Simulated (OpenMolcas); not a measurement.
**A ladder of methods for CH2BCl2F (SMILES FB(Cl)CCl)**

CH2BCl2F has 7 atoms, charge 0, and is taken as a singlet. As SMILES, `FB(Cl)CCl`. Geometry: relaxed at PBE0-D4/def2-TZVP. This is one conformer, not always the lowest.

Quantity: the vertical ionisation energy (to the doublet cation), in eV. The values are calculated.

```json
{"level": "HF/6-31G* (spherical functions)", "kind": "Hartree–Fock", "program": "OpenMolcas", "value (eV)": "10.63", "less CCSD(T)/6-31G*": "-0.23", "CPU time (all runs)": "23 s"}
{"level": "BLYP/6-31G* (spherical functions)", "kind": "GGA", "program": "OpenMolcas", "value (eV)": "10.22", "less CCSD(T)/6-31G*": "-0.64", "CPU time (all runs)": "1.7 min"}
{"level": "PBE/6-31G* (spherical functions)", "kind": "GGA", "program": "OpenMolcas", "value (eV)": "10.40", "less CCSD(T)/6-31G*": "-0.46", "CPU time (all runs)": "99 s"}
{"level": "r2SCAN/6-31G* (spherical functions)", "kind": "meta-GGA", "program": "OpenMolcas", "value (eV)": "10.70", "less CCSD(T)/6-31G*": "-0.16", "CPU time (all runs)": "2.1 min"}
{"level": "BHLYP/6-31G* (spherical functions)", "kind": "global hybrid", "program": "OpenMolcas", "value (eV)": "11.20", "less CCSD(T)/6-31G*": "+0.34", "CPU time (all runs)": "1.7 min"}
{"level": "PBE0/6-31G* (spherical functions)", "kind": "global hybrid", "program": "OpenMolcas", "value (eV)": "10.93", "less CCSD(T)/6-31G*": "+0.07", "CPU time (all runs)": "92 s"}
{"level": "B3LYP/6-31G* (Cartesian functions)", "kind": "global hybrid", "program": "OpenMolcas", "value (eV)": "10.83", "less CCSD(T)/6-31G*": "-0.03", "CPU time (all runs)": "1.9 min"}
{"level": "CCSD(T)/6-31G* (spherical functions), open shells restricted", "kind": "coupled cluster or CI", "program": "OpenMolcas", "value (eV)": "10.86", "less CCSD(T)/6-31G*": "0.00", "CPU time (all runs)": "3 min"}
```

Differences are taken from CCSD(T)/6-31G* (spherical functions), open shells restricted for orientation; it has basis-set and higher-order errors of its own. The values span 10.22 to 11.20 eV. Times are those of the runs behind each value, whatever else they computed, on shared processors of several kinds: orders of magnitude only.

Hardware for the timed run behind this: one thread of Intel Xeon Platinum 8259CL (Skylake/Cascade Lake). The host was shared with other jobs.
